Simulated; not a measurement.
Series: H-ended Si nanodots. All species are isolated molecules in the gas phase. Each species was relaxed from one start; no search for lower structures was made at this level. Strings in code marks are SMILES.

The LUMO from two functionals at the same geometries (PBE-D3(BJ)/def2-SVP), both: PBE-D3(BJ)/def2-SVP and CAM-B3LYP-D3(BJ)/def2-SVP.

```csv
species,CAM-B3LYP-D3(BJ)/def2-SVP (eV)
Si10H16 nanodot `[SiH2]1[SiH]2[SiH2][SiH]3[SiH2][SiH]1[SiH2][SiH]([SiH2]2)[SiH2]3`,0.03
Si14H20 nanodot `[SiH2]1[SiH]2[SiH2][SiH]3[SiH]4[SiH2][SiH]5[SiH2][SiH]([SiH]14)[SiH]([SiH2]2)[SiH]3[SiH2]5`,-0.07
Si17H36 nanodot,-0.26
Si26H32 nanodot,-0.33
```

What does PBE-D3(BJ)/def2-SVP give for each?


- Si10H16 nanodot `[SiH2]1[SiH]2[SiH2][SiH]3[SiH2][SiH]1[SiH2][SiH]([SiH2]2)[SiH2]3`: -1.83
- Si14H20 nanodot `[SiH2]1[SiH]2[SiH2][SiH]3[SiH]4[SiH2][SiH]5[SiH2][SiH]([SiH]14)[SiH]([SiH2]2)[SiH]3[SiH2]5`: -1.91
- Si17H36 nanodot: -2.06
- Si26H32 nanodot: -2.13
Over these rows, drawn at random from the members with no instability flagged (it was tested for open shells, ions and some series alone), PBE minus CAM-B3LYP-D3(BJ): mean -1.82 eV, from -1.85 eV to -1.79 eV.
